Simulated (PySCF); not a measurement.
Geometry (Å), atoms numbered from 1 in this order:
```xyz
21

Mo   -0.438    0.001   -0.425
C    -0.276   -0.664    1.887
C    -0.522    0.693    1.897
H    -1.086   -1.374    2.071
H     0.738   -1.046    2.033
H     0.293    1.404    2.051
H    -1.528    1.080    2.076
C    -0.422    0.019   -2.408
O    -0.423    0.029   -3.558
C     1.876    0.661   -0.261
C     1.882   -0.694   -0.514
H     2.060    1.375   -1.068
H     2.024    1.039    0.754
H     2.038   -1.411    0.296
H     2.059   -1.074   -1.523
C    -2.421   -0.011   -0.409
O    -3.571   -0.019   -0.410
C    -0.570    2.033   -0.539
O    -0.682    3.167   -0.641
C    -0.557   -2.030   -0.562
O    -0.663   -3.163   -0.677
```

Geometry: PBE0-D3(BJ)/def2-SVP; GIAO shifts from PySCF, gas phase, scalar relativity only through the core potential, averaged over equivalent atoms.

At PBE0/pcSseg-1 (def2-TZVP on Mo) (284 basis functions):
```
                      atoms  δ (ppm)
                    C18/C20    231.7
                     C8/C16    226.1
              C2/C3/C10/C11     75.9
H4/H5/H6/H7/H12/H13/H14/H15     2.87
                    O19/O21    438.4
                     O9/O17    432.6
```

Scale: ¹³C (184.41 ppm), ¹H (31.27 ppm) vs TMS; ¹⁷O (334.56 ppm) vs H2O (reference shieldings calculated alike).

Problem. Predict the values at B3LYP/pcSseg-1 (def2-TZVP on Mo) on the same geometry.

Solution. 
| atoms | δ at B3LYP/pcSseg-1 (def2-TZVP on Mo) | change |
| --- | --- | --- |
| C18/C20 | 231.6 | -0.1 |
| C8/C16 | 226.8 | +0.7 |
| C2/C3/C10/C11 | 77.3 | +1.4 |
| H4/H5/H6/H7/H12/H13/H14/H15 | 2.84 | -0.03 |
| O19/O21 | 438.9 | +0.5 |
| O9/O17 | 434.9 | +2.3 |

Shifts are taken against calculated references (same method and geometry level): ¹³C (179.24 ppm) and ¹H (31.38 ppm) against TMS; H2O for ¹⁷O (334.04 ppm).

The largest change is at O9/O17 (oxygen bonded to C). Cost: 284 basis functions. The order of the carbon signals is the same at both levels.

Mo is described by an effective core potential, so it has no shielding of its own here; spin–orbit effects on the atoms bonded to it, which can be large, are absent, and the values of these neighbours are rough. The averaged H atoms aren't alike in the static structure (σ from 28 to 30 ppm); the average presumes fast exchange among these sites. Unscaled 17O shifts of doubly bonded oxygen tend to come out too high, by tens of ppm or more. Experimental scales use liquid or dissolved standards, which lie at an offset from isolated H2O (liquid H2O: subtract about 36 ppm).

Wall times with 21 atoms in the input: B3LYP/pcSseg-1 Mo:def2-TZVP NMR shielding, 30 s; PBE0/pcSseg-1 Mo:def2-TZVP NMR shielding, 44 s. They ran on 2 threads of AMD EPYC 9R45. Each time covers all that its run computed. The hosts were shared with other jobs, which can slow a run.
